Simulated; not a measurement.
Family: H-ended zinc-blende BN [110] rods of face-fused cages. Isolated molecules, 0 K electronic values unless said otherwise. Each species was relaxed from one start; no search for lower structures was made at this level. All members: neutral, multiplicity 1, closed-shell. The rods are strongly polar: the dipole grows from 24 D at 4 cages to 57 D at 10 cages, where the gap has closed at this level. Level: PBE-D3(BJ)/def2-SVP.

```
species                    n (atoms other than H)     1/n  HOMO–LUMO gap (eV)
-------------------------  ----------------------  ------  ------------------
B23N23H52 rod of 10 cages                      46  0.0217                0.00
B19N19H44 rod of 8 cages                       38  0.0263                0.13
B15N15H36 rod of 6 cages                       30  0.0333                0.89
B11N11H28 rod of 4 cages                       22  0.0455                1.99
B7N7H20 rod of 2 cages                         14  0.0714            withheld
```

Task: Fit HOMO–LUMO gap = a + b·x to the 4 complete rows by least squares, with x = 1/n. Give a, b and the rms residual, and predict the withheld value.

Result: Means of the 4 rows: x̄ = 0.0317, ȳ = 0.7525 eV. Σ(x − x̄)² = 0.00032216 and Σ(x − x̄)(y − ȳ) = 0.028184, so b = 87.484 and a = ȳ − b·x̄ = -2.021 eV. The rms residual is 0.098 eV. At x = 0.0714 the line gives 4.23 eV, outside the range of the fitted rows. The run for B7N7H20 rod of 2 cages gave 3.69 eV, so the line is off by 0.54 eV, more than twice the rms residual. The negative intercept is not a long-rod gap: the gap levels off at zero in the longest of these polar rods, which a straight line cannot follow, and the trend says nothing about bulk BN, a wide-gap insulator.

Codes: unnamed code.
